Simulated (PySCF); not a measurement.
`C1=CC2=CN=CN2C=C1`. Structure optimised with GFN2-xTB, isolated species.

```
atom  x, y, z in Å
C1     1.9119    0.5373    0.0240
C2     1.7536   -0.8709   -0.0639
C3     0.5173   -1.4243   -0.0926
N4    -0.5805   -0.6203   -0.0369
C5    -1.9051   -0.8940   -0.0478
N6    -2.6293    0.1976    0.0223
C7    -1.7728    1.2317    0.0819
C8    -0.4666    0.7711    0.0479
C9     0.8182    1.3460    0.0792
H10    2.9075    0.9513    0.0465
H11    2.6247   -1.5043   -0.1082
H12    0.3375   -2.4867   -0.1586
H13   -2.3013   -1.8878   -0.1063
H14   -2.1219    2.2423    0.1446
H15    0.9023    2.4192    0.1460
```

Question: What is the longest distance between nuclei?

Answer: H11···H14, 6.05 Å; the next longest distance is 5.93 Å.

Question: Work out the bond lengths C2–C3, C2–H11, C3–N4, N4–C8, C5–N6, N6–C7, C8–C9, C9–H15 in Å.

Answer: For C2–C3 the difference vector is (-1.2363, -0.5534, -0.0287) Å, of length 1.3548 Å. C2–C3 1.355; C2–H11 1.078; C3–N4 1.362; N4–C8 1.399; C5–N6 1.312; N6–C7 1.344; C8–C9 1.408; C9–H15 1.079 Å.

Question: How far apart are these pairs, which share no bond: C1···N6, C2···H14, N4···H12, C5···H12, H10···H11?

Answer: C1···N6 4.554 Å (4 bonds apart); C2···H14 4.975 Å (5 bonds apart); N4···H12 2.084 Å (2 bonds apart); C5···H12 2.753 Å (3 bonds apart); H10···H11 2.477 Å (3 bonds apart).

Question: What is the repulsion energy of the bare nuclei, Σ ZA·ZB/RAB?

Answer: 409.79 Eh over 105 pairs, with full nuclear charges and distances in bohr; the largest single term is 16.94 Eh (C5 with N6).

Question: Where is the centre of mass (commonest isotopes), and what is the radius of gyration?

Answer: Mass 118.053 u; centre at (-0.274, 0.018, 0.001) Å; Rg = √(Σ m r²/M) = 1.883 Å. As Ia + Ib + Ic = 2 Σ m r², the three principal moments sum to 837.6 u·Å².

Question: Write the matrix of distances between heavy atoms (Å, lower triangle).

Answer: 
```
C1    0.000
C2    1.420  0.000
C3    2.410  1.355  0.000
N4    2.749  2.348  1.362  0.000
C5    4.077  3.659  2.480  1.353  0.000
N6    4.554  4.512  3.542  2.207  1.312  0.000
C7    3.750  4.108  3.511  2.206  2.134  1.344  0.000
C8    2.390  2.764  2.410  1.399  2.202  2.238  1.385  0.000
C9    1.361  2.410  2.792  2.416  3.528  3.634  2.594  1.408  0.000
```

No GFN2-xTB frequencies stand behind this structure, so it isn't proved a minimum.

The numbers are calculated, not measured.

The TDDFT CAM-B3LYP/def2-SVPD run behind this (15 atoms in its input) took 88 s (wall time) on one thread (processor not recorded).
